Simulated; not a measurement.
Several starts with the same atoms were relaxed. [Al(Me)2H]+. Multiplicity 2 throughout.

Start A:

```xyz
10

Al    -0.3253    -0.5625     1.0606
C      1.3615    -0.5625     0.0066
H      1.3753     0.2329    -0.7489
H      1.5163    -1.5090    -0.5268
H      2.2560    -0.4106     0.6213
C     -1.1688     0.8984     0.0065
H     -0.5165     1.2346    -0.8097
H     -1.3976     1.7866     0.6066
H     -2.1172     0.5951    -0.4540
H     -0.9837    -1.7030     0.2378
```
Charge +1, spin multiplicity 2.

Calculation: B3LYP (VWN5)/def2-TZVP, unrestricted.

|  | start | first stationary point | final structure | point group | ΔE (kcal/mol) |
|---|---|---|---|---|---|
| A | ligands placed rigidly round Al1: trigonal pyramidal | minimum | same bonds, planar with angles of 105°, 108° and 147° | Cs | 0.0 |
| B | ligands placed rigidly round Al1: T-shaped | minimum | same bonds, planar with angles of 105°, 108° and 147° | Cs | 0.0 |
| C | ligands placed rigidly round Al1: trigonal planar | minimum | same bonds, planar with angles of 105°, 108° and 147° | Cs | 0.0 |
| D | T-shaped, trans C/H | minimum | same bonds, planar with angles of 105°, 108° and 147° | Cs | 0.0 |
| E | pyramidal, angles summing to 284° | minimum | same bonds, planar with angles of 105°, 108° and 147° | Cs | 0.0 |

ΔE is the electronic energy of the final structure above the lowest one found. Bonds are judged by distance (1.2 times the sum of covalent radii, 1.32 for bridging hydrogen, 1.5 where pieces are held stiffly; atoms across a flat four-ring of two O, N, S or halogen bridges, and doubly bridged s-block atoms, are not joined). These are local relaxations, not a global search.
